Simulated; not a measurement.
Reactions of C3H7BO, SMILES `CBC(C)=O`.

Program: an electronic-structure code. Geometries: PBE0-D4/def2-TZVP. ΔE: electronic, gas phase. CCSD(T)/CBS adds triple-zeta CCSD(T) − MP2 to the extrapolated MP2 energy (def2 sets, frozen cores). This one scheme is used for every species. DFT in def2-TZVPP. B3LYP here is the variant with VWN-RPA as its local correlation; programs differ in this. Triplets are unrestricted, without spin–orbit coupling. For Ti outer-core shells are correlated without core-valence functions, which leaves a few kJ/mol of doubt a bond. Scalar relativity is left out up to krypton. Each species was taken in one conformer, which may not be the lowest.

| reaction | B3LYP-D4 (kJ/mol) | CCSD/CBS(def2) (kJ/mol) |
| --- | --- | --- |
| `CBC(C)=O` → `CBC=O` + `[CH2]` (triplet) | 468 | 460 |
| `CBC(C)=O` + BH₃ → `BBC(C)=O` + CH₄ | -11 | -3 |
| `CBC(C)=O` + `NC[SiH3]` → `CBNC[SiH3]` + `CC=O` | -150 | -150 |
| `CBC(C)=O` + `S[SiH]1CC1` → `CS[SiH]1CC1` + `CBC=O` | 51 | 49 |
| `CBC(C)=O` + `CCB(C)F` → `CBB(C)F` + `CCC(C)=O` | 44 | 40 |
| `CBC(C)=O` + `CC(C)S[SiH3]` → `CBS[SiH3]` + `CC(=O)C(C)C` | -117 | -125 |
| `CBC(C)=O` → `CB(C)C=O` | -14 | -18 |
| `CBC(C)=O` + `[OH][Ti]([F])([SH])[Cl]` → `C[O][Ti]([F])([SH])[Cl]` + `CBC=O` | 66 | 70 |
| `CBC(C)=O` → `BCC(C)=O` | 20 | 12 |
| `CBC(C)=O` → `CB/C=C/O` | 1 | -2 |

Give the CCSD(T)/CBS values in the same order. (Best estimate.)

The calculation gave: 473, -4, -150, 50, 42, -124, -16, 70, 15, -2 kJ/mol.

Largest T1 diagnostic: 0.025, for `[OH][Ti]([F])([SH])[Cl]`, so its coupled-cluster energy is less sure.

Wall times of runs on species here (3 to 16 atoms): PBE0-D4/def2-TZVPP single point (22 runs), 0.25 to 8 s each on 2 to 4 threads, plus one NVIDIA H100 GPU for 3 of the runs; PBE0-D4/def2-TZVP vibrational analysis (15 runs), 1.7 s to 5.1 min each on 2 to 4 threads. They ran on various AMD EPYC, Arm Neoverse and Intel Xeon processors (where recorded). Some hosts and some GPUs were shared, so the times are rough. The program was a development build.
